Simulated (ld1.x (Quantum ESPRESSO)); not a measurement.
## Plane-wave convergence, TM semilocal potential for W (Z = 74)

tungsten (W), norm-conserving Troullier–Martins (semilocal form), made with ld1.x (Quantum ESPRESSO) 7.5 (LDA (PZ), scalar-relativistic). Core [Kr] 4d10 4f14, reference 5s2 5p6 5d4 6s1 6p0 (charge +1). Waves: 5p (bound): rc 1.40 bohr; 5d (bound): rc 2.50 bohr; 5s (bound): rc 1.65 bohr. Local part: the s channel. Core correction: none.

Occupied shells without a wave of their own: 6s. They enter only through the test configuration that unscreens the potential.

The pseudo-atom Hamiltonian at the reference potential is diagonalised in spherical Bessel functions j_l(qr) that vanish at 20 bohr, with q² up to the cutoff. All-electron valence levels (Ry): 5p -3.7458, 6p -0.5143, 5d -0.8818, 5s -6.3845, 6s -0.9177.

How do the lowest levels (Ry) of each channel move with the cutoff, and are there ghosts?

| cutoff (Ry) | p #1 | p #2 | d #1 | d #2 | s #1 | s #2 | Σ f·Δε (mRy) |
| --- | --- | --- | --- | --- | --- | --- | --- |
| 8 | -3.1297 | -0.4401 | -0.5938 | -0.1330 | -6.2097 | -0.9645 | 5281.4 |
| 15 | -3.6510 | -0.5067 | -0.8090 | -0.1539 | -6.2396 | -1.0336 | 1163.9 |
| 25 | -3.6711 | -0.5113 | -0.8788 | -0.1601 | -6.3479 | -1.0371 | 543.9 |
| 40 | -3.7246 | -0.5151 | -0.8817 | -0.1604 | -6.3770 | -1.0465 | 143.6 |
| 50 | -3.7409 | -0.5170 | -0.8818 | -0.1604 | -6.3796 | -1.0472 | 39.8 |
| 70 | -3.7431 | -0.5174 | -0.8818 | -0.1604 | -6.3841 | -1.0475 | 17.0 |
| 100 | -3.7455 | -0.5175 | -0.8818 | -0.1604 | -6.3843 | -1.0478 | 2.1 |
| 140 | -3.7457 | -0.5176 | -0.8818 | -0.1604 | -6.3845 | -1.0479 | 0.4 |
| 400 | -3.7458 | -0.5176 | -0.8818 | -0.1604 | -6.3845 | -1.0479 | 0.0 |

Result: no extra level below or beside the all-electron valence levels (p, d, s tested); the semilocal form is local in each channel, so this says nothing of the separable form that plane-wave codes build from it; 10 mRy is reached at 90 Ry and 1 mRy at 110 Ry.

The potential misses its own reference levels by up to 1.8 eV, so it is not fit for use. Its largest configuration-test error is -2859 meV.

Timing: the calculation behind this took 2.7 s of wall time on one thread (processor not recorded).
